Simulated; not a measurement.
Frontier orbitals of C₃H₅F₃O, SMILES `COC(F)C(F)F`.

```xyz
12

C     1.263    1.421   -0.025
O     0.066    0.751   -0.373
C    -0.102   -0.448    0.250
F    -0.313   -0.289    1.598
C    -1.317   -1.126   -0.367
F    -1.417   -2.381    0.125
F    -2.442   -0.460   -0.053
H     2.134    0.780   -0.209
H     1.324    2.303   -0.659
H     1.252    1.726    1.024
H     0.778   -1.101    0.147
H    -1.226   -1.177   -1.457
```

Total charge 0; spin multiplicity 1. All single points use the PBE0-D4/def2-TZVP geometry. It is one conformer, not always the lowest. Basis def2-TZVPP, the Gaussian-basis code of the program.

Orbital energies of one run (eV). Highest occupied ones, from the top: -7.55, -8.17, -8.85, -9.72, -10.07, -10.21, -10.61, -10.72, -11.41, -11.79, -13.34, -13.52, -14.27, -14.50. Empty: 0.96, 1.31, 1.69, 2.15, 2.62, 3.08.

Which functional gave them?
A. ωB97M-V
B. r2SCAN
C. revPBE
D. PBE

B. HOMO energies: r2SCAN -7.55, PBE -7.19, ωB97M-V -11.29, revPBE -7.12 eV.

Wall times of runs on this molecule (12 atoms): PBE0-D4/def2-TZVPP single point, 2.2 s; B97M-V/def2-TZVPP single point, 6.5 s; PBE0-D4/def2-TZVP relaxation, 22 s; PBE0-D4/def2-TZVP vibrational analysis, 2.2 min. They ran on 8 threads of Arm Neoverse V2. The hosts were shared, and the program was a development build.
